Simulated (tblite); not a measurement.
C8H14P (charge +1).
SMILES with atom numbers: `[CH2:1]=[CH:2][C:3]1=[C:4]([CH3:5])[P@@H+:6]1[CH:7]([CH3:8])[CH3:9]` (hydrogens: H10, H11 on C1; H12 on C2; H13, H14, H15 on C5; H16 on P6; H17 on C7; H18, H19, H20 on C8; H21, H22, H23 on C9)
Bond orders are those of one Lewis drawing.

Computed with GFN2-xTB (tblite), gas phase: L-BFGS steps from a force-field or distance-geometry start until the largest atomic force falls under 0.01 eV/Å.

Step 186: E = -714.6243 eV
```
atom  x, y, z in Å  |  force x, y, z in eV/Å
C1      2.5319    2.3479   -0.6955   -0.004   0.005  -0.004
C2      2.6343    1.0457   -0.4395    0.004   0.001  -0.021
C3      1.5814    0.2924    0.1478    0.011   0.006   0.008
C4      1.1412   -0.8907    0.6176   -0.010   0.013   0.009
C5      1.4645   -2.2917    0.8761    0.003   0.017   0.007
P6     -0.1084    0.3891    0.7314    0.016  -0.007   0.021
C7     -1.6191    0.4203   -0.3559    0.026   0.003   0.020
C8     -1.6631   -0.8675   -1.1697   -0.018  -0.013  -0.003
C9     -2.8259    0.6149    0.5552   -0.007   0.004  -0.003
H10     1.6315    2.8965   -0.4634   -0.006   0.001  -0.001
H11     3.3391    2.9037   -1.1381    0.004  -0.006   0.006
H12     3.5343    0.4897   -0.6661    0.005  -0.006   0.001
H13     2.3827   -2.5595    0.3571    0.015  -0.019  -0.003
H14     0.6578   -2.9483    0.5535    0.001  -0.005  -0.004
H15     1.6083   -2.4508    1.9461   -0.006  -0.007   0.001
H16    -0.3162    0.9224    1.9937    0.005   0.007   0.000
H17    -1.5141    1.2795   -1.0288   -0.008   0.007  -0.006
H18    -0.7423   -1.0160   -1.7340   -0.016   0.023   0.005
H19    -1.8249   -1.7303   -0.5265    0.001   0.001   0.021
H20    -2.4857   -0.8184   -1.8782   -0.009   0.008  -0.024
H21    -2.9363   -0.2171    1.2493    0.005  -0.008  -0.015
H22    -3.7277    0.6756   -0.0483   -0.024  -0.016  -0.013
H23    -2.7477    1.5398    1.1262    0.012  -0.007  -0.004
```

Step 187: E = -714.6246 eV
```
atom  x, y, z in Å  |  force x, y, z in eV/Å
C1      2.5404    2.3438   -0.7000   -0.005   0.008  -0.003
C2      2.6367    1.0413   -0.4438    0.008   0.003  -0.020
C3      1.5812    0.2923    0.1440   -0.002   0.002   0.010
C4      1.1379   -0.8880    0.6182   -0.026   0.018   0.012
C5      1.4567   -2.2882    0.8854    0.003   0.009   0.018
P6     -0.1088    0.3957    0.7278    0.024  -0.010   0.011
C7     -1.6229    0.4234   -0.3553    0.036   0.009   0.028
C8     -1.6578   -0.8566   -1.1809   -0.016  -0.017  -0.006
C9     -2.8284    0.5988    0.5616    0.000   0.003  -0.001
H10     1.6422    2.8963   -0.4700   -0.019   0.005   0.004
H11     3.3505    2.8969   -1.1400    0.012  -0.007  -0.001
H12     3.5351    0.4826   -0.6689    0.010  -0.014   0.000
H13     2.3672   -2.5652    0.3573    0.006  -0.024  -0.001
H14     0.6419   -2.9451    0.5821    0.018   0.010  -0.005
H15     1.6148   -2.4362    1.9555   -0.006  -0.008  -0.009
H16    -0.3146    0.9350    1.9875    0.007   0.006   0.005
H17    -1.5277    1.2904   -1.0195   -0.010   0.005  -0.009
H18    -0.7412   -0.9886   -1.7559   -0.012   0.025   0.009
H19    -1.8025   -1.7277   -0.5446   -0.003   0.003   0.018
H20    -2.4874   -0.8102   -1.8811   -0.016   0.003  -0.028
H21    -2.9295   -0.2402    1.2486    0.007  -0.005  -0.016
H22    -3.7329    0.6570   -0.0381   -0.025  -0.013  -0.015
H23    -2.7555    1.5196    1.1401    0.007  -0.009  -0.001
```

Step 188: E = -714.6248 eV
```
atom  x, y, z in Å  |  force x, y, z in eV/Å
C1      2.5441    2.3399   -0.7036   -0.004   0.014  -0.003
C2      2.6376    1.0371   -0.4487    0.014   0.002  -0.011
C3      1.5812    0.2900    0.1392   -0.018  -0.003   0.008
C4      1.1391   -0.8886    0.6183   -0.042   0.019   0.019
C5      1.4557   -2.2870    0.8964    0.014   0.044   0.013
P6     -0.1083    0.3949    0.7252    0.026  -0.008  -0.001
C7     -1.6253    0.4253   -0.3544    0.049   0.015   0.027
C8     -1.6596   -0.8462   -1.1915   -0.014  -0.015  -0.016
C9     -2.8295    0.5875    0.5652   -0.007   0.007   0.003
H10     1.6466    2.8937   -0.4771   -0.037   0.012   0.011
H11     3.3567    2.8929   -1.1382    0.024  -0.004  -0.013
H12     3.5363    0.4784   -0.6708    0.019  -0.024  -0.004
H13     2.3657   -2.5694    0.3733    0.043  -0.033  -0.033
H14     0.6424   -2.9458    0.6001   -0.027  -0.017  -0.031
H15     1.6130   -2.4263    1.9659    0.002  -0.010   0.053
H16    -0.3094    0.9467    1.9801    0.008   0.004   0.012
H17    -1.5354    1.2991   -1.0095   -0.006   0.019  -0.024
H18    -0.7523   -0.9629   -1.7827    0.015   0.020   0.003
H19    -1.7838   -1.7241   -0.5609   -0.015  -0.011   0.014
H20    -2.5001   -0.8003   -1.8787   -0.020  -0.006  -0.020
H21    -2.9279   -0.2586    1.2428    0.008  -0.020   0.002
H22    -3.7345    0.6485   -0.0331   -0.028  -0.003  -0.015
H23    -2.7570    1.5020    1.1528   -0.004   0.000   0.006
```

Step 189: E = -714.6249 eV
```
atom  x, y, z in Å  |  force x, y, z in eV/Å
C1      2.5584    2.3302   -0.7122   -0.004   0.009  -0.001
C2      2.6428    1.0268   -0.4568    0.011   0.005   0.002
C3      1.5806    0.2895    0.1331   -0.033  -0.023   0.009
C4      1.1303   -0.8830    0.6212   -0.040   0.020   0.018
C5      1.4415   -2.2799    0.9145    0.007  -0.028   0.031
P6     -0.1085    0.4094    0.7187    0.017  -0.003  -0.016
C7     -1.6309    0.4335   -0.3533    0.011   0.018   0.015
C8     -1.6483   -0.8246   -1.2133    0.005  -0.010  -0.001
C9     -2.8344    0.5573    0.5768    0.020  -0.014   0.001
H10     1.6636    2.8890   -0.4876   -0.040   0.015   0.010
H11     3.3753    2.8793   -1.1435    0.027  -0.007  -0.019
H12     3.5386    0.4618   -0.6750    0.015  -0.023  -0.007
H13     2.3342   -2.5804    0.3668   -0.032  -0.021   0.016
H14     0.6107   -2.9401    0.6588    0.070   0.064  -0.006
H15     1.6333   -2.3979    1.9840   -0.006  -0.010  -0.039
H16    -0.3068    0.9734    1.9687    0.012  -0.001   0.014
H17    -1.5625    1.3224   -0.9931   -0.005  -0.027   0.003
H18    -0.7470   -0.9098   -1.8214   -0.022   0.022   0.037
H19    -1.7423   -1.7176   -0.5957   -0.015   0.040  -0.027
H20    -2.5006   -0.7838   -1.8869   -0.005  -0.019  -0.006
H21    -2.9134   -0.3038    1.2400    0.014   0.015  -0.021
H22    -3.7452    0.6123   -0.0143   -0.001  -0.001  -0.008
H23    -2.7740    1.4631    1.1805   -0.007  -0.023  -0.005
```

Q: Estimate the geometry and energy of step 190. (The exact step hangs on the optimiser's Hessian estimate; all steps are aligned on step 189, rigid shifts and turns removed.)

A: E = -714.6253 eV, largest force 0.033 eV/Å
```
atom  x, y, z in Å  |  force x, y, z in eV/Å
C1      2.5458    2.3362   -0.7060   -0.003   0.008  -0.002
C2      2.6396    1.0334   -0.4510    0.006  -0.001   0.001
C3      1.5816    0.2894    0.1387   -0.018  -0.014   0.005
C4      1.1360   -0.8872    0.6206   -0.018   0.017   0.012
C5      1.4527   -2.2852    0.9012    0.011  -0.007   0.010
P6     -0.1073    0.3998    0.7244    0.008   0.000  -0.005
C7     -1.6251    0.4289   -0.3538    0.007   0.007   0.007
C8     -1.6563   -0.8399   -1.1971   -0.013   0.021   0.003
C9     -2.8307    0.5801    0.5674   -0.003  -0.005  -0.002
H10     1.6472    2.8887   -0.4783   -0.024   0.011   0.004
H11     3.3581    2.8898   -1.1405    0.019  -0.003  -0.013
H12     3.5378    0.4726   -0.6713    0.010  -0.013  -0.006
H13     2.3566   -2.5732    0.3667   -0.007  -0.015   0.001
H14     0.6327   -2.9447    0.6176    0.022   0.022  -0.010
H15     1.6234   -2.4193    1.9708   -0.002  -0.009   0.005
H16    -0.3078    0.9564    1.9773    0.009   0.000   0.010
H17    -1.5424    1.3066   -1.0056    0.001   0.001  -0.010
H18    -0.7492   -0.9497   -1.7888    0.029   0.012  -0.008
H19    -1.7765   -1.7204   -0.5698   -0.016  -0.016   0.015
H20    -2.4974   -0.7943   -1.8838   -0.018  -0.003  -0.013
H21    -2.9227   -0.2704    1.2411    0.007  -0.009  -0.002
H22    -3.7377    0.6373   -0.0295   -0.002   0.000  -0.005
H23    -2.7632    1.4923    1.1595   -0.006  -0.004   0.003
```

The energy changes by -0.0004 eV. The first-order estimate −F·Δx gives -0.0011 eV and the mean of the old and new forces, exact on a quadratic surface, -0.0005 eV. The step makes an angle of 87° with the force vector and moves no atom by more than 0.052 Å.
